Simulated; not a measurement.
Reaction (silylene formation by 1,1-elimination): `CC[SiH2][SnH3]` → `C[CH2][SnH3]` + `[SiH2]`

Isolated molecules relaxed with PBE0-D4/def2-TZVP; ΔE leaves out vibrations. CBS: MP2 limit from def2 TZ/QZ plus the TZ coupled-cluster correction, frozen cores. This one scheme is used for every species. DFT in def2-TZVPP. Elements past krypton have def2 core potentials. For Sn outer-core shells are correlated without core-valence functions, which leaves a few kJ/mol of doubt a bond. Each species was taken in one conformer, which may not be the lowest.

| level | ΔE (eV) | difference from CCSD(T)/CBS |
| --- | --- | --- |
| PBE-D4 | 3.03 | 0.13 |
| r2SCAN-D4 | 3.16 | 0.26 |
| PBE0-D4 | 3.12 | 0.22 |
| ωB97X-V | 3.01 | 0.11 |
| ωB97M-V | 2.86 | -0.04 |
| B2PLYP | 2.83 | -0.07 |
| PBE0 | 3.03 | 0.13 |
| HF/def2-TZVPP | 2.64 | -0.26 |
| CCSD/def2-TZVPP | 2.75 | -0.15 |
| MP2/CBS(def2) | 3.09 | 0.19 |
| CCSD(T)/CBS | 2.90 | 0 |

Largest T1 diagnostic among the species: 0.014.

In def2-TZVPP, CCSD(T) changes the Hartree–Fock value by +0.16 eV (the triples alone add +0.05 eV) and MP2 changes it by +0.34 eV. The D4 term adds +0.15 eV with B3LYP and +0.09 eV with PBE0; it sums over pairs of atoms, weighted by their polarisabilities, and B3LYP, whose exchange is more repulsive, gets the larger term.

B3LYP here is the variant with VWN-RPA as its local correlation; programs differ in this.

CCSD(T)/CBS has its own doubt, a few kJ/mol and more with outer-core shells, so smaller differences from it don't rank the levels.

Wall-clock times of runs on species here (3 to 14 atoms): PBE-D4/def2-TZVPP single point (3 runs), 0.3 to 2.1 s each on 2 to 4 threads, plus one NVIDIA H100 GPU for one of the runs; PBE0-D4/def2-TZVP vibrational analysis (2 runs), 0.9 to 83 s each on 2 to 4 threads. They ran on AMD EPYC 7R13 or Arm Neoverse V2 (where recorded). Some hosts and some GPUs were shared, so the times are rough. The program was a development build.
